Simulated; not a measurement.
The numbers below are computed, except where a source is named.
Task: All-electron atom: Cf+ in [Rn] 5f10 7s1 (the NIST ground configuration). Code: a radial shooting solver on a logarithmic mesh with Libxc functionals. Model: scalar-relativistic Kohn-Sham, PBE, spin-polarised, spherical densities, finite nucleus; open shells are filled with parallel spins first (spin-orbit coupling, left out, can overturn this in heavy ions); Fermi nuclear charge, rms radius 5.84 fm (estimated from 0.836 A^(1/3) + 0.57 fm); hard spherical wall at 6 bohr. Some entries of the table are withheld. Estimate them.

| orbital | occ. | eigenvalue (eV) | <r> (bohr) |
|---|---|---|---|
| 1s up | 1 | -135491.9 | 0.01240 |
| 1s down | 1 | -135491.8 | 0.01240 |
| 2s up | 1 | -25973.26 | 0.05199 |
| 2s down | 1 | -25973.24 | 0.05199 |
| 2p up | 3 | -21073.55 | 0.04935 |
| 2p down | 3 | -21073.53 | 0.04935 |
| 3s up | 1 | -6692.992 | 0.1343 |
| 3s down | 1 | -6692.484 | 0.1343 |
| 3p up | 3 | -5352.374 | 0.1400 |
| 3p down | 3 | -5351.836 | 0.1400 |
| 3d up | 5 | -4298.354 | 0.1278 |
| 3d down | 5 | -4297.930 | 0.1278 |
| 4s up | 1 | -1770.286 | 0.2889 |
| 4s down | 1 | -1769.960 | 0.2890 |
| 4p up | 3 | -1333.349 | 0.3140 |
| 4p down | 3 | -1333.079 | 0.3140 |
| 4d up | 5 | -932.0624 | 0.3247 |
| 4d down | 5 | -931.7597 | 0.3246 |
| 4f up | 7 | -521.1587 | 0.3156 |
| 4f down | 7 | -520.6734 | 0.3156 |
| 5s up | 1 | -407.8156 | 0.5899 |
| 5s down | 1 | -406.2728 | 0.5891 |
| 5p up | 3 | -268.9445 | 0.6676 |
| 5p down | 3 | -266.9580 | 0.6665 |
| 5d up | 5 | -133.3573 | 0.7738 |
| 5d down | 5 | -131.0098 | 0.7726 |
| 6s up | 1 | -62.9817 | 1.301 |
| 6s down | 1 | -60.8122 | 1.307 |
| 6p up | 3 | -30.8679 | 1.652 |
| 6p down | 3 | -29.1958 | 1.664 |
| 5f up | 7 | -11.0061 | 1.183 |
| 5f down | 3 | -8.6946 | 1.205 |
| 7s up | 1 | (1) | 3.167 |
| 7s down | 0 | (2) | 3.184 |
| 6d up | 0 | (3) | 2.662 |
| 6d down | 0 | (4) | 2.685 |
| 7p up | 0 | -2.2802 | 3.574 |
| 7p down | 0 | -1.1778 | 3.581 |
| 6f up | 0 | (5) | 3.739 |
| 6f down | 0 | (6) | 3.732 |

Result: 
(1) 7s up eigenvalue (eV): -8.6372
(2) 7s down eigenvalue (eV): -7.4837
(3) 6d up eigenvalue (eV): -6.0204
(4) 6d down eigenvalue (eV): -4.8288
(5) 6f up eigenvalue (eV): 6.5897
(6) 6f down eigenvalue (eV): 7.6794

The calculation behind this needed 0.45 s of wall time on one thread (processor not recorded).
